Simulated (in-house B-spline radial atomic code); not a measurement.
Checks on a self-consistent run for Bh IV (Bh3+), [Rn] 5f14 (6d5/2)3 (8p3/2)1. Computed with an all-electron radial atomic-structure program (B-spline basis): Dirac-Hartree-Fock, average of the jj configuration, Fermi nucleus of rms radius 5.97332 fm.

```csv
orbital,q,ε (Eh),<1/r>,<r²>,small-component weight
1s1/2,2,-6257.61027,166.112,0.000165154,0.18328
2s1/2,2,-1252.84962,43.7496,0.00236523,0.044681
2p1/2,2,-1214.96136,43.9812,0.00155935,0.045098
2p3/2,4,-906.38584,27.2043,0.0027074,0.035223
3s1/2,2,-335.86617,15.5169,0.0154946,0.01564
3p1/2,2,-318.19065,15.4778,0.0136629,0.015664
3p3/2,4,-243.80186,11.029,0.0196158,0.012765
3d3/2,4,-216.75756,10.9087,0.0144739,0.01262
3d5/2,6,-203.41354,10.1797,0.016005,0.011975
4s1/2,2,-96.15079,6.61451,0.069995,0.0059745
4p1/2,2,-87.70389,6.51828,0.0684504,0.0058877
4p3/2,4,-66.70266,5.037,0.0923865,0.004833
4d3/2,4,-53.58239,4.85906,0.088662,0.0045891
4d5/2,6,-50.01814,4.60044,0.0957149,0.0043477
4f5/2,6,-32.77881,4.36822,0.0835829,0.0039766
4f7/2,8,-31.76338,4.27163,0.0867247,0.0038759
5s1/2,2,-25.35763,3.00066,0.280501,0.0021274
5p1/2,2,-21.64244,2.89083,0.295042,0.0020207
5p3/2,4,-15.93905,2.33246,0.394682,0.0016134
5d3/2,4,-10.45944,2.11558,0.461129,0.0013729
5d5/2,6,-9.62059,2.01179,0.499198,0.0012823
5f5/2,6,-3.21618,1.60406,0.768395,0.00085862
5f7/2,8,-3.06803,1.55502,0.818944,0.00081518
6s1/2,2,-5.50805,1.29552,1.26272,0.00057792
6p1/2,2,-4.14748,1.19916,1.45232,0.00050941
6p3/2,4,-3.06928,0.94838,2.10279,0.00034671
6d5/2,3,-1.53449,0.680732,3.90119,0.00018194
8p3/2,1,-0.47949,0.207541,42.1415,2.4434e-05
```

Electron-electron repulsion V_ee = 14382.4498 hartree.

What total energy follows from the eigenvalues?

The eigenvalues count the repulsion twice, so E = Σqε - V_ee = -27384.787 - 14382.450 = -41767.237 hartree; the run printed -41767.237.

Does the Dirac virial theorem hold?

For a point nucleus E = -2c²Σq·w, with w the small-component weight. Here Σq·w = 1.1091 and c = 137.0360, so the ratio E/(-2c²Σq·w) is 1.002685; the finite nucleus accounts for the departure from 1.

What diamagnetic shielding (Lamb formula) and susceptibility (Langevin formula) do the radii give?

σ = (α²/3)Σq<1/r> = 1055.9/(3·137.036²) = 18743 ppm, and χ = -0.79199×10⁻⁶·Σq<r²> = -70.88×10⁻⁶ cm³/mol with Σq<r²> = 89.498 bohr². Both are non-relativistic formulas without the paramagnetism of open shells; for so heavy an element the full relativistic shielding is larger by tens of per cent and can be twice as large.

Cost: the calculation behind this took 1.7 s of wall time on one thread (processor not recorded).
